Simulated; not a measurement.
`C=[C]([AlH2])[SiH2]O` + H₂ → `C=[CH][AlH2]` + `O[SiH3]`  (hydrogenolysis of a C–Si bond)

Gas-phase electronic energies from the program, PBE0-D4/def2-TZVP geometries. CCSD(T)/CBS adds triple-zeta CCSD(T) − MP2 to the extrapolated MP2 energy (def2 sets, frozen cores). This one scheme is used for every species. Functionals use def2-TZVPP. One conformer a species, not always the lowest.

(1) Is it downhill or uphill in electronic energy at CCSD(T)/CBS, and by how much? (Estimate.)

(2) What do these levels give: r2SCAN0-D4, ωB97M-V, PBE-QIDH, PBE, r2SCAN, CAM-B3LYP, LC-ωPBE, MP2/def2-SVP, HF/def2-TZVPP, SCS-MP2/def2-TZVPP, MP2/CBS(def2), CCSD/CBS(def2)? (An estimate is asked.)

Largest T1 diagnostic among the species: 0.012.

## Answers

(1) The calculation gave: Downhill: ΔE = -3.5 kJ/mol.

(2) The calculation gave: r2SCAN0-D4 -4.2, ωB97M-V -4.5, PBE-QIDH -6.2, PBE -9.0, r2SCAN -4.0, CAM-B3LYP -18.4, LC-ωPBE -12.3, MP2/def2-SVP -6.7, HF/def2-TZVPP -33.0, SCS-MP2/def2-TZVPP -7.0, MP2/CBS(def2) 3.9, CCSD/CBS(def2) -9.3 kJ/mol.

From r2SCAN to r2SCAN0 (25 % exact exchange), in def2-TZVPP and without D4, ΔE moves by −3.2 kJ/mol. In def2-TZVPP, CCSD(T) changes the Hartree–Fock value by +26.9 kJ/mol (the triples alone add +5.8 kJ/mol) and MP2 changes it by +34.2 kJ/mol.

Wall times of runs on species here (2 to 12 atoms): CCSD(T)/def2-SVP single point (4 runs), 0.1 to 4.6 s each; r2SCAN0-D4/def2-TZVPP single point (4 runs), 0.15 to 6.5 s each; wB97M-V/def2-TZVPP single point (4 runs), 0.15 to 13 s each; PBE0-D4/def2-TZVP vibrational analysis (4 runs), 0.15 s to 2.9 min each. They ran on 2 to 4 threads (processor not recorded). The program was a development build.
